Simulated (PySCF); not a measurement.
Heavy-atom effects in Au(SPMe3)(CF3), C4H9AuF3PS

Geometry (Å), atoms numbered from 1 in this order:
```xyz
19

Au    1.3594   -0.8453   -1.7107
S     1.7010   -1.0683    0.6721
P     0.0460   -0.0360    1.1418
C    -1.4798   -0.8042    0.5411
C    -0.0971    0.0654    2.9445
C     0.0490    1.6677    0.5300
H    -2.3598   -0.2342    0.8754
H    -1.5269   -1.8339    0.9219
H    -1.4415   -0.8373   -0.5572
H    -0.9999    0.6233    3.2334
H    -0.1402   -0.9526    3.3564
H     0.7951    0.5688    3.3431
H     0.0922    1.6433   -0.5688
H     0.9490    2.1745    0.9049
H    -0.8533    2.2009    0.8649
C     1.0313   -0.6298   -3.7110
F    -0.2176   -1.0002   -4.0827
F     1.8664   -1.3574   -4.4782
F     1.1641    0.6488   -4.1365
```

Level of theory for the GIAO shieldings: PBE0/pcSseg-1 (x2c-TZVPall-2c with s functions decontracted on Au, pcSseg-1 with s functions decontracted on P, pcSseg-1 with s functions decontracted on S), gas phase, finite nuclei, PBE0-D3(BJ)/def2-SVP geometry (PySCF integrals, density fitting).

Equivalent atoms are averaged.

Isotropic shieldings, SFX2C-1e:
```csv
atoms,σ (ppm)
Au1,6966
S2,667.1
P3,295.1
F17/F18/F19,207.6
C4/C5/C6,158.9
C16,39.3
H7/H8/H9/H10/H11/H12/H13/H14/H15,29.47
```

Question: Give the shieldings of the two-component calculation and the changes.

Answer: 
| atoms | place against the nearest atom past Zn | spin change | σ, full (ppm) |
| --- | --- | --- | --- |
| Au1 | itself | +4881 | 11846 |
| S2 | bonded | +21.3 | 688.3 |
| P3 | 2 bonds away | +23.6 | 318.7 |
| F17/F18/F19 | 2 bonds away | +1.5 | 209.1 |
| C4/C5/C6 | 3 bonds away | +2.0 | 160.9 |
| C16 | bonded | -3.8 | 35.5 |
| H7/H8/H9/H10/H11/H12/H13/H14/H15 | 4 bonds away | +0.01 | 29.48 |

Spin change: spin–orbit X2C less spin-free X2C; at a heavy nucleus it also holds the spin-dependent field terms, which shield all compounds of the element alike (a few ppm at F already). Among H and C the largest spin change is at C16 (bonded): deshielded by 3.8 ppm, so its chemical shift rises against a spin-free estimate.

Question: How much does spin–orbit coupling lower the total energy, and what happens to the HOMO–LUMO gap?

Answer: With screened-nuclear spin–orbit coupling the energy falls by 512.4 eV, nearly all of it in the cores of the heavy atoms; the gap goes from 6.37 to 6.29 eV.

Cost: of two timed runs behind this (inputs of 19 atoms), the shorter took 7 min of wall time and the longer 28 min, on one thread of Arm Neoverse V1. The hosts were shared with other jobs.
